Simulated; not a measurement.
Values are calculated unless marked as measured or tabulated.
Effect of the nuclear size on the einsteinium ion Es+, [Rn] 5f11 7s1. Code: a radial shooting solver on a logarithmic mesh with Libxc functionals. Model: Dirac Kohn-Sham, PBE, spin-unpolarised, spherical densities, finite nucleus; open shells are shared between the two j in proportion to 2j + 1; Fermi nuclear charge, rms radius 5.85 fm. The rms radius is varied about that value; shifts are against it.

rms radius (fm)	total energy shift (eV)	density at nucleus (e/bohr^3)	1s1/2 shift (meV)	2s1/2 shift (meV)	5p1/2 shift (meV)	6s1/2 shift (meV)	6p1/2 shift (meV)	7s1/2 shift (meV)	7p1/2 (empty) shift (meV)
4.9963	-197	1.246e+07	-74500	-13600	-21.1	-47.0	-1.94	-4.04	0.551
5.3766	-111	1.186e+07	-41800	-7620	-11.9	-26.4	-1.09	-2.27	0.309
5.8505	0	1.12e+07	0.000	0.000	0.000	0.000	0.000	0.000	0.000
6.3419	118	1.061e+07	44500	8110	12.7	28.1	1.18	2.41	-0.328
6.6345	189	1.029e+07	71600	13000	20.4	45.2	1.89	3.88	-0.528

Slopes of the eigenvalues against <r^2> in GHz/fm^2, as finite differences over the two radii next to the reference (eigenvalue slopes, not the field-shift constants of lines): 1s1/2 1850000, 2s1/2 336000, 5p1/2 525, 6s1/2 1160, 6p1/2 48.5, 7s1/2 100, 7p1/2 (empty) -13.6.

Cost: 5 timed runs behind this took 0.3 to 0.31 s of wall time each (median 0.31 s), on one thread (processor not recorded).
